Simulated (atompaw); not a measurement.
Plane-wave convergence, PAW (atompaw) potential for Si

atompaw 4.2.0.5 input, output lines left out:

```
Si 14
GGA-PBE scalarrelativistic loggrid 1500 logderivrange -12 5 426
3 3 0 0 0 0
3 0 1.75
3 1 2.25
0 0 0
c
v
v
v
v
1
1.00 0.90 1.00 1.00
n
n
custom rrkj gramschmidtortho sinc
bessel
0.60
1.00
0.70
1.00
```

The pseudo-atom Hamiltonian at the reference potential is diagonalised in spherical Bessel functions j_l(qr) that vanish at 20 bohr, with q² up to the cutoff. All-electron valence levels (Ry): 2s -10.2844, 3s -0.8091, 2p -7.0546, 3p -0.3112.

How do the lowest levels (Ry) of each channel move with the cutoff, and are there ghosts?

| cutoff (Ry) | s #1 | s #2 | p #1 | p #2 | d #1 | d #2 | f #1 | Σ f·Δε (mRy) |
| --- | --- | --- | --- | --- | --- | --- | --- | --- |
| 8 | -7.7999 | -0.4367 | -2.3963 | -0.0432 | 0.0546 | 0.1316 | 0.1094 | 34172.7 |
| 25 | -9.9043 | -0.6568 | -6.0012 | -0.1643 | 0.0544 | 0.1305 | 0.1094 | 7676.5 |
| 50 | -10.1910 | -0.7481 | -6.6312 | -0.2011 | 0.0544 | 0.1305 | 0.1094 | 3080.7 |
| 100 | -10.2758 | -0.8085 | -6.9355 | -0.2859 | 0.0544 | 0.1305 | 0.1094 | 788.8 |
| 180 | -10.2840 | -0.8091 | -7.0529 | -0.3106 | 0.0544 | 0.1305 | 0.1094 | 11.0 |
| 400 | -10.2843 | -0.8091 | -7.0544 | -0.3112 | 0.0544 | 0.1305 | 0.1094 | 0.0 |

Result: no extra level below or beside the all-electron valence levels (s, p, d, f tested); 10 mRy is reached at 200 Ry and 1 mRy at 300 Ry.

The atompaw run behind this took 1.4 s (wall time) on one thread (processor not recorded).
